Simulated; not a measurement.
Values are calculated unless marked as measured or tabulated.
Question: These are the eigenvalues of the occupied orbitals of an atom or ion with whole-number occupations (eV). Level of theory: Dirac Kohn-Sham, PBEsol, spin-unpolarised, spherical densities, point nucleus (a radial shooting solver on a logarithmic mesh with Libxc functionals).

| orbital | eigenvalue |
|---|---|
| 1s1/2 | -95733.54 |
| 2s1/2 | -17344.74 |
| 2p1/2 | -16678.17 |
| 2p3/2 | -14078.78 |
| 3s1/2 | -4236.343 |
| 3p1/2 | -3935.004 |
| 3p3/2 | -3349.053 |
| 3d3/2 | -2859.462 |
| 3d5/2 | -2736.257 |
| 4s1/2 | -1002.717 |
| 4p1/2 | -870.6585 |
| 4p3/2 | -724.2294 |
| 4d3/2 | -510.4892 |
| 4d5/2 | -483.1925 |
| 4f5/2 | -204.5653 |
| 4f7/2 | -198.0706 |
| 5s1/2 | -193.0065 |
| 5p1/2 | -145.8168 |
| 5p3/2 | -115.9032 |
| 5d3/2 | -48.9543 |
| 5d5/2 | -45.0295 |
| 6s1/2 | -26.2466 |
| 6p1/2 | -15.4867 |
| 6p3/2 | -12.1451 |
| 6f5/2 | -0.3597 |

Which element is it, and in what charge state? The configuration may be excited. Open shells, if any, fill j = l - 1/2 first.

Answer: Z = 85, astatine, charge 0: At in [Hg] 6p4 6f1. The list shows which subshells hold electrons but not how many an open one holds; the 1s level, -3518.1 hartree, gives Z - s = 83.9 by -(Z - s)^2/2, which with screening and relativity narrows Z to a few neighbours, and the depths of the outer levels then fix element, charge and occupations together.

Time and hardware: the run behind this took 0.37 s of wall time on one thread (processor not recorded).
